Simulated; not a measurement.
Input:

```yaml
crystal:
  periodic: [false, false, false]
  atoms:
    - { symbol: B, position_ang: [-0.651374, 0.408807, -0.099964] }
    - { symbol: F, position_ang: [1.331959, 1.83343, 1.080469] }
    - { symbol: O, position_ang: [-0.158326, -0.765793, 0.403938] }
    - { symbol: C, position_ang: [-0.120247, -0.964303, 1.821821] }
    - { symbol: O, position_ang: [-0.546764, 0.71251, -1.427968] }
    - { symbol: C, position_ang: [0.170461, -0.184817, -2.296174] }
    - { symbol: H, position_ang: [0.444837, 2.060754, 0.960857] }
    - { symbol: H, position_ang: [-1.223364, 1.191449, 0.573054] }
    - { symbol: H, position_ang: [0.851133, -0.617691, 2.212852] }
    - { symbol: H, position_ang: [-0.929124, -0.412394, 2.336244] }
    - { symbol: H, position_ang: [-0.235984, -2.04222, 2.021184] }
    - { symbol: H, position_ang: [-0.211872, -1.216576, -2.215308] }
    - { symbol: H, position_ang: [1.245456, -0.183659, -2.045175] }
    - { symbol: H, position_ang: [0.033209, 0.180602, -3.325828] }
basis:
  gaussian: { orbitals: "6-31G*" }
hamiltonian:
  xc: revpbe
  dispersion: d4
relax:
  f_tol: 0.03
  max_steps: 50
output:
  orbitals: {}
```

Launched with:

```bash
$ dft run input.yaml --threads 2 --pin off --max-ram 3072MiB --backend cpu --events-out ev --progress --plain --runs-dir out
```

Hardware: 2 threads of AMD EPYC 9R45 96-Core Processor (Zen 5), on a shared host.

Q: Roughly how long does this run take, and how much memory?

A: 20 s, with a peak of 0.18 GiB, for 24 ionic steps.
